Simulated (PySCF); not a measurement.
Isomers of C3H7BO2. The calculation used PySCF, PBE0-D3(BJ)/def2-SVP geometry optimisation, gas phase. Energies are electronic, without zero-point or thermal terms, for one conformer each. No frequencies were run at this level. Point groups hold within 0.08 Å.

Question: Rank from lowest to highest electronic energy at this level (kcal/mol).
A. `[BH:1]1[O:2][CH2:3][CH2:4][CH2:5][O:6]1` with O6–B1–O2–C3 0°, B1–O2–C3–C4 -27°, O2–C3–C4–C5 52°, C3–C4–C5–O6 -52°
B. `[CH2:1]=[CH:2][CH2:3][B:4]([OH:5])[OH:6]` with C1–C2–C3–B4 -110°, C2–C3–B4–O5 -70°, C3–B4–O5–H 177°, C3–B4–O6–H -178°
C. `[BH2:1][CH:2]1[O:3][CH2:4][CH2:5][O:6]1` with H–B1–C2–O3 30° and -159°, B1–C2–O3–C4 169°, C2–O3–C4–C5 -19°, O3–C4–C5–O6 -3°, C4–C5–O6–C2 25°

Answer: B (0.0), A (0.2), C (97.1).

As drawn, the lowest has an O–H bond, a B–O bond and a C=C bond outside aromatic rings, which the highest lacks. Neighbours under 2.5 kcal/mol apart (C=CCB(O)O and B1OCCCO1) can change places with a better method, another conformer or zero-point energy.

| SMILES | E (Eh) | E rel (kcal/mol) | dipole (D) | point group | A, B, C (MHz) |
| --- | --- | --- | --- | --- | --- |
| C=CCB(O)O | -293.37196 | 0.0 | 3.02 | C1 | 6341, 2102, 1822 |
| B1OCCCO1 | -293.37156 | 0.2 | 3.14 | Cs | 5254, 4872, 2756 |
| BC1OCCO1 | -293.21719 | 97.1 | 1.81 | near Cs | 7341, 3506, 2534 |

Q: How do the relative energies change in single points at B3LYP/pcSseg-1 (no added dispersion term) on the same geometries?

A: 
```tsv
SMILES	PBE0-D3(BJ)/def2-SVP (kcal/mol)	B3LYP/pcSseg-1 (kcal/mol)	shift
C=CCB(O)O	0.0	0.0	0.0
B1OCCCO1	0.2	5.6	+5.4
BC1OCCO1	97.1	100.5	+3.4
```

Each column counts from its own lowest isomer. The order is unchanged; the largest shift is 5.4 kcal/mol.

Q: As an exercise, what shares would exp(−E/RT) give at 500 K from these electronic energies alone (no entropy, no degeneracies)?

A: RT = 0.994 kcal/mol: C=CCB(O)O 56.3 %, B1OCCCO1 43.7 %, BC1OCCO1 under 0.1 %.

Wall times with 13 atoms in the input: B3LYP/pcSseg-1 NMR shielding (3 runs), 9.2 to 18 s each; PBE0-D3(BJ)/def2-SVP geometry optimisation (3 runs), 19 to 84 s each. They ran on one thread of Arm Neoverse N1 or Arm Neoverse V2 (where recorded). This isn't a like-for-like benchmark. Some hosts were shared, so the times are rough.
